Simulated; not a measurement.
Results of a calculation; reference values are marked as such.
Species: Rn V. Configuration: [Hg] 6p2. Level of theory: Dirac Kohn-Sham, PBE, spin-unpolarised, spherical densities, finite nucleus; open shells are shared between the two j in proportion to 2j + 1; Fermi nuclear charge, rms radius 5.6915 fm (a radial shooting solver on a logarithmic mesh with Libxc functionals).

Radial electron density D(r) = 4 pi r^2 rho(r):

| r (bohr) | D(r) (e/bohr) |
|---|---|
| 0.001057 | 17.40 |
| 0.001421 | 25.97 |
| 0.00191 | 37.90 |
| 0.002589 | 54.16 |
| 0.00348 | 73.68 |
| 0.004679 | 95.13 |
| 0.006291 | 114.8 |
| 0.008458 | 127.1 |
| 0.01137 | 127.8 |
| 0.01529 | 119.1 |
| 0.02056 | 113.8 |
| 0.02764 | 126.9 |
| 0.03745 | 154.4 |
| 0.05036 | 162.1 |
| 0.0677 | 139.5 |
| 0.09102 | 133.4 |
| 0.1224 | 155.2 |
| 0.1645 | 132.8 |
| 0.2212 | 92.45 |
| 0.2974 | 105.4 |
| 0.3999 | 91.98 |
| 0.5419 | 46.07 |
| 0.7286 | 31.43 |
| 0.9796 | 22.86 |
| 1.317 | 11.17 |
| 1.771 | 4.909 |
| 2.381 | 1.807 |
| 3.201 | 0.3522 |
| 4.303 | 0.02561 |
| 5.786 | 0.0004693 |

D(r) has 4 maxima, at r = 0.00993, 0.0465, 0.128, 0.325 bohr, and minima at 0.0199, 0.0820, 0.232 bohr, inside which lie 2.05, 10.97, 30.11 electrons.

Run time: the run behind this took 0.22 s of wall time on one thread (processor not recorded).
